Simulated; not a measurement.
The chlorine ion Cl2+, 15 electrons, occupied as [Ne] 3s2 3p3.

All-electron calculation, non-relativistic Kohn-Sham, XLYP, spin-unpolarised, spherical densities, point nucleus. Program: a radial shooting solver on a logarithmic mesh with Libxc functionals.

Energy parts (eV):
| part | energy |
|---|---|
| total | -12486.136 |
| kinetic | 12472.624 |
| electron-nucleus | -29306.970 |
| Hartree | 5097.169 |
| exchange-correlation | -748.958 |

Orbitals (lengths in bohr, moments of r in powers of bohr; r(max) is where P^2 peaks; r(90%) holds 90 % of the orbital's charge):
1s: occ. 2; eigenvalue (eV) -2771.546; r(max) 0.05990; <r> 0.09139; r(90%) 0.163; <1/r> 16.56
2s: occ. 2; eigenvalue (eV) -278.8507; r(max) 0.3635; <r> 0.4462; r(90%) 0.698; <1/r> 3.287
2p: occ. 6; eigenvalue (eV) -219.7091; r(max) 0.3017; <r> 0.4070; r(90%) 0.676; <1/r> 3.203
3s: occ. 2; eigenvalue (eV) -44.5816; r(max) 1.249; <r> 1.446; r(90%) 2.16; <1/r> 0.9581
3p: occ. 3; eigenvalue (eV) -31.5790; r(max) 1.344; <r> 1.606; r(90%) 2.46; <1/r> 0.8458

The highest occupied level is 3p at -31.579 eV. Summed over all electrons, <r^2> = 15.60 bohr^2, which gives a Langevin (diamagnetic) susceptibility term of -12.4 x 10^-6 cm^3/mol. The electron density at the nucleus is 3232 e/bohr^3. For comparison, the ionisation energy in NIST's Atomic Spectra Database is 39.8 eV (semi-empirical). In exact Kohn-Sham theory the highest level is minus the ionisation energy, but local and semilocal functionals leave it too shallow, through self-interaction and a potential that decays too fast; potentials with the right tail come closer.

Beside tabulated values, note that spin-unpolarised runs miss the spin-polarisation part of the exchange energy of open shells.

Cost: the calculation behind this took 0.08 s (wall time) on one thread (processor not recorded).
